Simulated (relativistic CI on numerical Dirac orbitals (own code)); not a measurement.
## Fm X: sensitivity of the levels to the model

Base calculation: Dirac-Coulomb-Breit CI, KLI orbitals optimised for each configuration, model QED, unscaled Slater integrals.

Configurations in the expansion (outside the closed core [Xe] 4f14 5d10 6p6): 5f⁵6s², 5f⁷, 5f⁴6s²6d, 5f⁴6s²7s, 5f⁴6s²7p, 5f³6s²7s², 5f⁴6s²8s, 5f⁵7s². Levels of other configurations are missing.

Variants: (1) valence Slater integrals scaled by 0.9; (2) one mean potential for all configurations; (3) non-relativistic limit. Shifts of the energy above 5f⁵6s² ⁶H°5/2, in cm⁻¹, for the lowest level and the first level of each name with at least 55 % of one term (blank where a level changes its place among those of its configuration and J or its character, or is not in the variant):

| Level | Base | Δ(1) | Δ(2) | Δ(3) |
| --- | --- | --- | --- | --- |
| 5f⁵6s² ⁶H°5/2 | 0.0 | 0.0 | 0.0 | 0.0 |
| 5f⁵6s² ⁶H°7/2 | 10084.9 | +695.0 | -0.8 | -10084.9 |
| 5f⁵6s² ⁶F°3/2 | 17246.2 | -159.4 | +1.2 | -10249.0 |
| 5f⁵6s² ⁶H°9/2 | 17982.2 | +752.9 | -0.1 | -17982.2 |
| 5f⁵6s² ⁶F°1/2 | 18850.3 | +47.0 | +1.1 | -11853.0 |
| 5f⁵6s² ⁶H°11/2 | 23697.4 | +348.5 | +1.6 | -23697.4 |
| 5f⁵6s² ⁶F°7/2 | 24792.2 | -34.2 | +1.7 | -17794.9 |
| 5f⁵6s² ⁶F°9/2 | 31656.9 | -395.1 | +2.5 | -24659.6 |
| 5f⁵6s² ⁴F°3/2 | 37817.4 | -619.5 | +4.8 | -11862.8 |
| 5f⁵6s² ⁴M°17/2 | 44468.0 | -1269.2 | +10.3 | -18660.8 |
| 5f⁵6s² ²P°1/2 | 44788.8 | -1884.0 | +9.5 |  |
| 5f⁵6s² ⁴M°19/2 | 51203.4 | -1603.2 | +11.9 | -25396.2 |
| 5f⁵6s² ⁴K°15/2 | 67911.6 | -1630.0 | +13.6 |  |
| 5f⁵6s² ⁴P°1/2 | 68145.0 | -1972.6 | +11.6 | -30581.0 |

At this charge energies of transitions that change n are usually good to better than 1 %, and those within a shell (Δn = 0) to a few per cent. Terms inside the open d or f shell come out 10 to 20 % too wide with unscaled integrals. Levels and lines within the n = 5 or 6 shells can be off by up to 10 % or somewhat more, and those that change n by about 2 %, since core polarisation is missing.

Ionisation energy from the two ground configurations alone: base 161.277 eV; valence Slater integrals scaled by 0.9 161.225 eV. The NIST ASD value (theoretical) is 162 eV.

LS names give the leading component of a level, which can be under half, so a name can repeat, a term be missing and a line seem to break the LS rules.

Timing: 4 timed runs behind this needed 2 to 3.2 s of wall time each, on one thread (processor not recorded).
